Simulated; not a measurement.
All-electron atom: Ac29+ in [Kr] 4d10 4f14 (the NIST ground configuration). All-electron calculation, scalar-relativistic Kohn-Sham, BLYP, spin-polarised, spherical densities, finite nucleus; Fermi nuclear charge, rms radius 5.6697 fm. Program: a radial shooting solver on a logarithmic mesh with Libxc functionals. Some entries of the table are withheld. Estimate them.

orbital  occ.  eigenvalue (eV)  <r^2> (bohr^2)
1s          2        -107833.8       0.0002873
2s          2        -20574.11        0.004307
2p          6        -17420.81        0.003786
3s          2              (1)         0.02753
3p          6              (2)         0.02914
3d         10        -4030.186         0.02417
4s          2        -1992.601          0.1264
4p          6        -1699.770          0.1450
4d         10        -1392.010             (3)
4f         14              (4)          0.1510

Answer. 
(1) 3s eigenvalue (eV): -5721.111
(2) 3p eigenvalue (eV): -4836.691
(3) 4d <r^2> (bohr^2): 0.1560
(4) 4f eigenvalue (eV): -1062.347

Cost: the calculation behind this took 0.2 s of wall time on one thread (processor not recorded).
